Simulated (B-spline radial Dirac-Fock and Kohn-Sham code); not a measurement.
Conversion-electron coefficients: Fm, 32.1 keV

Z = 100 (fermium), transition energy 32.1 keV. Calculated with a radial finite-basis atomic code, using a Dirac-Hartree-Slater potential of the neutral atom with a Latter tail (no hole, which puts coefficients of high multipoles low close above an edge), finite nucleus with surface currents. The K shell is not open to conversion at this energy. Subshells that would emit electrons below 1 keV are left out.

```csv
subshell,electron energy (keV),E1,E4,M1,M2,M3
L1,4.48,0.376,4880,198,12100,193000
L2,5.31,0.800,1.58e+06,26.8,533,4160
L3,11.21,0.970,2.12e+06,0.864,6470,1.89e+06
M1,24.92,0.109,25200,48.4,3650,114000
M2,25.32,0.148,2.16e+06,7.31,235,5600
M3,26.71,0.193,1.38e+06,0.233,1980,671000
M4,27.34,0.0585,2.77e+06,0.0327,40.0,8140
M5,27.61,0.0681,3.08e+06,0.0159,1.35,16900
N1,30.17,0.0321,12000,13.7,1080,38400
N2,30.36,0.0396,799000,2.07,73.2,2060
N3,30.74,0.0513,463000,0.0656,574,201000
N4,31.04,0.0162,967000,0.0101,13.3,2850
N5,31.11,0.0188,1.07e+06,0.00482,0.434,5680
N6,31.50,0.00104,3070,0.000230,0.0140,21.0
N7,31.52,0.00123,9190,0.000177,0.00530,0.608
total,,2.93,1.73e+07,303,27400,3.23e+06
```

**Question.** For a pure M2 transition, what fraction of decays emits a photon?

**Answer.** 1/(1 + α) = 3.66e-05 with the total α = 27400; the total includes the outer subshells that are not listed.
